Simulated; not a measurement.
The gradient vanishes at this geometry of ScOCl.

```xyz
3

Sc     0.0000     0.0000     0.2474
O      0.0000     0.0000     1.9366
Cl     0.0000     0.0000    -2.1839
```
Charge 0, spin multiplicity 1.

Problem. Is this stationary point a minimum or a saddle point for PBE-D3(BJ)/def2-TZVP, restricted? Give the evidence from the Hessian.

Solution. Saddle of order 2, 130i, 130i cm⁻¹. Vibrational wavenumbers (cm⁻¹): 130i, 130i, 332, 946. The lowest imaginary mode moves mainly O2, Sc1. Stepping along it and relaxing lowers the energy by 26.93 kJ/mol: the bonds are kept, in a shape that is bent, 123° (that point against this one: Cl–Sc 2.36 against 2.43 Å; sorted bond angles differing by up to 57°), and the point group is then Cs (minimum). The finite-difference Hessian keeps the D3 coordination weights fixed.
